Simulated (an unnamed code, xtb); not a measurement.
**A geometry optimisation of CH5F2GeO+ with r2SCAN-D4/def2-SVP**

The starting geometry of this gas-phase singlet has its atoms placed at random.

```yaml
atoms:
  - { symbol: C, position_ang: [-0.7492, -1.6785, 0.5748] }
  - { symbol: F, position_ang: [-1.1861, 0.0619, -2.0700] }
  - { symbol: F, position_ang: [-0.0682, -0.5861, -0.3374] }
  - { symbol: Ge, position_ang: [1.1922, -0.1552, -1.8122] }
  - { symbol: O, position_ang: [-1.2013, -0.7555, 1.6084] }
  - { symbol: H, position_ang: [1.5678, -1.3658, -0.5613] }
  - { symbol: H, position_ang: [-1.6419, 0.0904, 1.0483] }
  - { symbol: H, position_ang: [0.1983, -1.6317, -0.5036] }
  - { symbol: H, position_ang: [-0.0383, -2.3588, 0.4449] }
  - { symbol: H, position_ang: [0.3218, -1.5718, 1.5767] }
```

**Question.** Guess where an optimisation with r2SCAN-D4/def2-SVP ends from this start.

**Answer.** It loosens into CH3O + F2Ge + H2, which stay close as a complex (formulas without charges). Distances that change by over a tenth: C1–F3 (1.58 → 1.91 Å), C1–O5 (1.46 → 1.27 Å), C1–H9 (0.99 → 1.10 Å), O5–H7 (1.11 → 0.98 Å). Contacts that open: F3–H8 (1.09 → 2.97 Å), Ge4–H6 (1.78 → 2.59 Å). Contacts that close: C1–H10 (1.47 → 1.09 Å), F2–Ge4 (2.40 → 1.77 Å), H6–H8 (1.40 → 0.76 Å).

The energy falls by 14.78 eV over 47 steps:

```csv
step,E − E(last) (eV)
1,14.777
6,1.901
11,0.248
16,0.140
21,0.118
27,0.088
32,0.018
37,0.003
42,0.000
47,0.000
```

Final geometry (Å):

```xyz
10

C    -0.6620   -1.2681    1.3519
F    -0.9192   -0.3472   -1.3455
F     0.7758   -0.3087    0.5298
Ge    0.6891    0.3816   -1.2016
O    -1.6933   -0.5412    1.2038
H     1.1496   -1.9845   -2.1460
H    -2.0845   -0.6420    0.3073
H     1.8009   -1.8979   -1.7580
H    -0.4754   -2.1223    0.6904
H    -0.1858   -1.2207    2.3367
```

From the same start GFN2-xTB reaches the same bonding as this run.

From so rough a start the end depends on the optimiser's path, so another program may land elsewhere. No frequencies were run, so the end isn't proven a minimum. Run with the unnamed code, 70 s on 2 threads of Intel(R) Xeon(R) 6975P-C (Granite Rapids) (shared host).
